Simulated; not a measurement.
The structure below was handed to an optimiser as a first guess. [I3Si]+ (intended: bonds I1–Si2, Si2–I3, Si2–I4), positions of Si2 and I3 exchanged.

```xyz
4

I     -1.9036    -1.6652    -0.0878
Si     1.9882    -0.8275    -0.1261
I     -0.2255     0.0527     0.2251
I      0.1409     2.4400    -0.0112
```
Charge +1, spin multiplicity 1.

Method: PBE0/def2-TZVP with def2 ECPs, restricted as run.

After 14 energy evaluations the energy has fallen by 130.2 kcal/mol and it rearranges. Against the start: No longer counted as bonds: I3–I4 (2.43 → 3.59 Å). Newly counted as bonds: Si2–I4 (3.76 → 2.41 Å). The end point (Cs): minimum.

Final geometry:
Bonds (Å): I1–I3 2.664, Si2–I3 2.678, Si2–I4 2.408; angles (°): I3–Si2–I4 89.7, I1–I3–Si2 105.8.

Another start of this set ends 45.4 kcal/mol lower at this level (the intended structure, bonds I1–Si2, Si2–I3, Si2–I4; D3h). Bonds are judged by distance (1.2 times the sum of covalent radii, 1.32 for bridging hydrogen, 1.5 where pieces are held stiffly; atoms across a flat four-ring of two O, N, S or halogen bridges, and doubly bridged s-block atoms, are not joined).
